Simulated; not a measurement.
Results of a calculation; reference values are marked as such.
The mean radii <r> (bohr) of the occupied orbitals of an atom or ion are listed with their occupations. Code: a radial shooting solver on a logarithmic mesh with Libxc functionals. Model: scalar-relativistic Kohn-Sham, LDA (Slater exchange, Perdew-Wang correlation), spin-polarised, spherical densities, point nucleus.

orbital  occ.      <r>
1s up       1  0.01528
1s down     1  0.01528
2s up       1  0.06391
2s down     1  0.06388
2p up       3  0.05836
2p down     3  0.05833
3s up       1   0.1574
3s down     1   0.1575
3p up       3   0.1574
3p down     3   0.1576
3d up       2   0.1402

Name the element and its charge. Open shells, if any, are filled with parallel spins first.

Answer. Z = 85, astatine, charge +65: At65+ in [Ar] 3d2. The 1s radius gives Z: for a bare nucleus <r> = (2 gamma + 1)/(2Z) with gamma = sqrt(1 - (Z/c)^2), 0.01511 bohr for Z = 85, and screening makes it slightly larger (0.01528 here). The occupations add up to 20, and the charge is Z minus that.

The calculation behind this took 0.14 s (wall time) on one thread (processor not recorded).
